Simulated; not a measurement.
Total energies of `N#[C][GeH2][SH]`.

| atom | x (Å) | y (Å) | z (Å) |
| --- | --- | --- | --- |
| N1 | 2.028 | 0.880 | 1.502 |
| C2 | 1.248 | 0.314 | 0.871 |
| Ge3 | -0.084 | -0.615 | -0.170 |
| S4 | -1.105 | 0.822 | -1.494 |
| H5 | -1.035 | -1.264 | 0.837 |
| H6 | 0.644 | -1.618 | -1.061 |
| H7 | -1.696 | 1.482 | -0.484 |

Total charge 0; spin multiplicity 1. Correlated methods include outer-core shells of Ge, which these sets cover unevenly. Scalar relativity is left out up to krypton. The structure was optimised at the PBE0-D4/def2-TZVP level. It is one conformer, not always the lowest. Basis def2-TZVPP.

RPA on PBE orbitals: Hartree–Fock energy of these orbitals -2566.97116 Eh, correlation -1.22177 Eh (frozen core).

```
functional  energy without D4 (Eh)  D4 term (kJ/mol)
     B3LYP             -2569.97803             -24.8
   r2SCANh             -2569.80504              -3.9
```

Question: Give the same for LDA (SPW92), PBE, revPBE, BLYP, r2SCAN, B97M-V, PBE0, r2SCAN0, HSE06 (plane-wave form), BHLYP, CAM-B3LYP, LC-ωPBE, ωB97X-V, ωB97M-V, B2PLYP, PBE-QIDH. (An estimate is asked.)

Answer: The calculation gave: 
```csv
functional,energy without D4 (Eh),D4 term (kJ/mol)
LDA (SPW92),-2564.56401,–
PBE,-2569.30921,-15.2
revPBE,-2569.65428,-40.8
BLYP,-2569.94072,-32.8
r2SCAN,-2569.82128,-3.6
B97M-V,-2569.41614,–
PBE0,-2569.39694,-13.0
r2SCAN0,-2569.78207,-4.4
HSE06 (plane-wave form),-2569.38520,-12.2
BHLYP,-2569.83383,-20.9
CAM-B3LYP,-2569.99706,-13.4
LC-ωPBE,-2569.45326,–
ωB97X-V,-2569.63259,–
ωB97M-V,-2569.74398,–
B2PLYP,-2569.34773,–
PBE-QIDH,-2568.97201,–
```

B3LYP takes the VWN-RPA correlation (the form of Gaussian; ORCA's B3LYP/G). HSE06 is the plane-wave form, built on full-range PBE exchange. The double hybrids freeze the cores in their second-order part.

LC-ωPBE has ω = 0.4 bohr⁻¹.

Wall-clock times of runs on this molecule (7 atoms): LC-wPBE/def2-TZVPP single point, 1.7 s; PBE0-D4/def2-TZVPP single point, 1.9 s; B97M-V/def2-TZVPP single point, 4.2 s; wB97M-V/def2-TZVPP single point, 6.5 s; PBE0-D4/def2-TZVP relaxation, 15 s; PBE0-D4/def2-TZVP vibrational analysis, 61 s. They ran on 2 threads of Intel Xeon 6975P-C. The hosts were shared, and the program was a development build.
